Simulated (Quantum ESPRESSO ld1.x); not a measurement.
U59+, 33 electrons, occupied as [Ar] 3d10 4s2 4p3 (the NIST ground configuration). Method: scalar-relativistic Kohn-Sham, LDA (Slater exchange, Perdew-Zunger correlation), spin-polarised, spherical densities, point nucleus; open shells are filled with parallel spins first; computed with ld1.x of Quantum ESPRESSO 7.5.

Radial electron density D(r) = 4 pi r^2 rho(r):

```
   r/bohr * D(r) (the largest magnitude, 177, reaches the edge; | marks zero)
0.0006935 |   *
0.0007757 |    *
0.0008746 |     *
0.0009861 |      *
 0.001112 |       *
 0.001254 |        *
 0.001402 |          *
 0.001581 |           *
 0.001782 |             *
  0.00201 |               *
 0.002266 |                 *
 0.002534 |                    *
 0.002858 |                      *
 0.003222 |                         *
 0.003633 |                            *
 0.004063 |                              *
 0.004581 |                                 *
 0.005165 |                                   *
 0.005824 |                                     *
 0.006566 |                                       *
 0.007345 |                                        *
 0.008281 |                                        *
 0.009337 |                                        *
  0.01053 |                                       *
  0.01187 |                                      *
  0.01328 |                                     *
  0.01497 |                                    *
  0.01688 |                                   *
  0.01903 |                                   *
  0.02146 |                                     *
    0.024 |                                       *
  0.02706 |                                           *
  0.03051 |                                               *
   0.0344 |                                                   *
  0.03878 |                                                      *
  0.04338 |                                                      *
  0.04891 |                                                    *
  0.05515 |                                                *
  0.06218 |                                            *
   0.0701 |                                        *
  0.07841 |                                       *
  0.08841 |                                         *
  0.09968 |                                             *
   0.1124 |                                               *
   0.1267 |                                               *
   0.1417 |                                           *
   0.1598 |                                   *
   0.1802 |                          *
   0.2032 |                  *
   0.2272 |             *
   0.2562 |          *
   0.2889 |         *
   0.3257 |       *
   0.3672 |    *
   0.4107 |  *
   0.4631 |*
   0.5222 *
   0.5887 *
   0.6638 *
   0.7425 *
   0.8371 *
```

D(r) has 3 maxima, at r = 0.00855, 0.0417, 0.119 bohr, and minima at 0.0174, 0.0772 bohr, inside which lie 1.85, 10.84 electrons.

Timing: the run behind this needed 0.76 s on one thread (processor not recorded).
